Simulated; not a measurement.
Reaction: C2H5Ge (SMILES C=[C][GeH3], doublet) → C2H5Ge (SMILES [H]/[C]=[CH]\[GeH3], doublet)
Each species at its own B3LYP-D3(BJ)/def2-TZVP minimum.

Total energies in hartree. Radicals and triplets start from unrestricted determinants; spin-orbit coupling is neglected. Correlated methods leave the cores frozen (noble-gas shells, and filled d and f shells in the p block). No relativity. The UHF reference of C2H5Ge (C=[C][GeH3], doublet) is spin-contaminated (<S^2> up to 0.19 over the pure value in the sets run). The UHF reference of C2H5Ge ([H]/[C]=[CH]\[GeH3], doublet) is spin-contaminated (<S^2> up to 0.17 over the pure value in the sets run).

```tsv
species	HF/cc-pVTZ	CCSD(T)/cc-pVTZ	HF/cc-pVQZ	CCSD(T)/cc-pVQZ	CCSD(T)/cc-pVDZ	CCSDT(Q)/cc-pVDZ
1: C2H5Ge (SMILES [C]([GeH3])=C, doublet)	-2153.99360	-2154.46571	-2154.00244	-2154.49812	-2154.29239	-2154.29493
2: C2H5Ge (SMILES [CH](=[C]/[H])/[GeH3], doublet)	-2153.98643	-2154.46030	-2153.99525	-2154.49278	-2154.28665	-2154.28919
```

Task: Work out the isomerisation energy (electronic) in kcal/mol: take Hartree-Fock from cc-pVQZ, extrapolate the CCSD(T) correlation energy as X^-3 (X = 3, 4), and add CCSDT(Q) - CCSD(T) in cc-pVDZ. 1 hartree = 627.51 kcal/mol.

Result: 
Species 1: correlation (64·(-0.49568) - 27·(-0.47211))/37 = -0.51288; step -0.00254; E1 = -2154.00244 + (-0.51288) + (-0.00254) = -2154.51786
Species 2: correlation (64·(-0.49753) - 27·(-0.47387))/37 = -0.51480; step -0.00254; E2 = -2153.99525 + (-0.51480) + (-0.00254) = -2154.51259
-1·E1 +1·E2 = 0.00527 hartree = 3.3 kcal/mol.
